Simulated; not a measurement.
`CSC[CH2][AlH2]` + `BO` → `BO[CH2][AlH2]` + `CSC`  (substitution at a C–C bond)

Computed with an electronic-structure code on PBE0-D4/def2-TZVP structures; ΔE is electronic, products minus reactants. CCSD(T)/CBS is the MP2 limit (def2-TZVPP, def2-QZVPP) plus CCSD(T) − MP2 in def2-TZVPP, frozen cores. This one scheme is used for every species. DFT in def2-TZVPP. B3LYP here is the variant with VWN-RPA as its local correlation; programs differ in this. One conformer a species, not always the lowest. Close contacts that the SMILES don't draw, and that count in the energies: Al···S 2.49 Å in `CSC[CH2][AlH2]`.

Q: Is it downhill or uphill in electronic energy at CCSD(T)/CBS, and by how much? (Estimate.)

A: Computed: Uphill: ΔE = +1.12 eV.

Q: What do these levels give: PBE0-D4, B3LYP-D4, ωB97X-V, B2PLYP, PBE, HF/def2-TZVPP, CCSD(T)/def2-TZVPP, HF/def2-QZVPP, MP2/def2-QZVPP, HF/CBS(def2), MP2/CBS(def2), CCSD/CBS(def2)? (An estimate is asked.)

A: Computed: PBE0-D4 1.15, B3LYP-D4 0.97, ωB97X-V 1.05, B2PLYP 0.97, PBE 1.03, HF/def2-TZVPP 0.81, CCSD(T)/def2-TZVPP 1.10, HF/def2-QZVPP 0.79, MP2/def2-QZVPP 1.21, HF/CBS(def2) 0.79, MP2/CBS(def2) 1.22, CCSD/CBS(def2) 1.07 eV.

Largest T1 diagnostic among the species: 0.014.

From PBE to PBE0 (25 % exact exchange), in def2-TZVPP and without D4, ΔE moves by +0.06 eV. The D4 term adds +0.12 eV with B3LYP and +0.07 eV with PBE0; it sums over pairs of atoms, weighted by their polarisabilities, and B3LYP, whose exchange is more repulsive, gets the larger term. In def2-TZVPP, CCSD(T) changes the Hartree–Fock value by +0.30 eV (the triples alone add +0.05 eV) and MP2 changes it by +0.40 eV.

Wall times of runs on species here (5 to 14 atoms): PBE0-D4/def2-TZVPP single point (4 runs), 0.65 to 4.1 s each on 2 to 4 threads; wB97X-V/def2-TZVPP single point (4 runs), 2.3 to 11 s each on 2 to 4 threads; CCSD(T)/def2-QZVPP single point, 37 s on 2 threads; PBE0-D4/def2-TZVP vibrational analysis (3 runs), 13 s to 2.4 min each on 2 threads. They ran on Arm Neoverse V2 or Intel Xeon Platinum 8259CL (where recorded). Some hosts were shared, so the times are rough. The program was a development build.
